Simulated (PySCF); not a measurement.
**Isomers of C6H12O: computed energies against enthalpies of formation**

**The experiment to reproduce.**

CRC Handbook of Chemistry and Physics lists, for the gas at 298.15 K: enthalpy of formation of `OC1CCCCC1` -286.2 kJ/mol; enthalpy of formation of `C=COCCCC` (butyl vinyl ether) -182.6 kJ/mol.

The runs below try to reproduce these values; the comparison stands at the end.

Differences of these values give the isomerisation enthalpies. Geometries: PBE0-D3(BJ)/def2-SVP; runs in PySCF, gas phase, with a dispersion term only where the level names one. Total electronic energies (Eh):

| SMILES | PBE0-D3(BJ)/def2-SVP | PBE0/pcSseg-1 |
| --- | --- | --- |
| OC1CCCCC1 | -310.52233 | -310.69165 |
| C=COCCCC | -310.47388 | -310.64807 |

Zero-point and thermal terms are left out, so the computed numbers are electronic energies.

## Comparison

Relative to `OC1CCCCC1`, the lowest by measurement, in kJ/mol (measured: enthalpies at 298.15 K; computed: electronic energies):

| SMILES | measured | PBE0-D3(BJ)/def2-SVP | PBE0/pcSseg-1 |
| --- | --- | --- | --- |
| OC1CCCCC1 | 0.0 | 0.0 | 0.0 |
| C=COCCCC | 103.6 | 127.2 | 114.4 |

Measured values: -286.2 kJ/mol (298.15 K; CRC Handbook of Chemistry and Physics) for the first row; the others come from the same table. Unsigned miss: PBE0/pcSseg-1 10.8, PBE0-D3(BJ)/def2-SVP 23.6 kJ/mol. One conformer stands for `OC1CCCCC1` and `C=COCCCC`, not necessarily the lowest, while the measurement averages over conformers. Where a level misses, the cause wasn't examined.

Wall time of the runs with 19 atoms in the input: PBE0/pcSseg-1 NMR shielding (2 runs), 18 to 21 s each; PBE0-D3(BJ)/def2-SVP geometry optimisation (2 runs), 63 to 95 s each. They ran on one thread (processor not recorded). The times give a sense of scale, and aren't a controlled comparison.
